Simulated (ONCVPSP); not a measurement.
PBE ONCV dataset for O (Z = 8), scalar-relativistic all-electron reference.

O, optimised norm-conserving Vanderbilt (ONCV), made with ONCVPSP 4.0.1 (PBE, scalar-relativistic). Core [He], reference 2s2 2p4. Waves: 2s: rc 0.85 bohr, ncon 4, nbas 8, qcut 9.5 1/bohr, 2 projectors, debl 1.3 Ha; 2p: rc 2.15 bohr, ncon 4, nbas 8, qcut 5.6 1/bohr, 2 projectors, debl 3.1 Ha; d scattering state at 0.27 Ha: rc 2.35 bohr, ncon 5, nbas 9, qcut 4.8 1/bohr, 1 projector. Local part: polynomial inside 0.75 bohr (lpopt 5, dvloc0 4 Ha). Core correction: Teter function, fcfact 3, rcfact 1.4.

Task: Estimate the cutoffs (Ha) at which the residual kinetic energy of the hardest occupied pseudo-wave falls to 1 and 0.1 mHa per electron.

Result: 39 Ha and 75 Ha.

Task: What does a ghost test show?

Result: No bound ghost flagged; no localised positive-energy state flagged.

Task: Which valence shell sets the plane-wave cutoff?

Result: 2s: 39 Ha for 1 mHa per electron, against 13 Ha for 2p.

Task: Tests: 2s2 2p3; 2s2 2p2; 2s2 2p1; 2s0 2p6. Which has the largest error in its energy relative to the reference configuration, and how large is it?

Result: 2s2 2p1, with +4408 meV (all-electron minus pseudo) on +103.89 eV.

Timing: the ONCVPSP run behind this took 2.5 s (wall time) on one thread (processor not recorded).
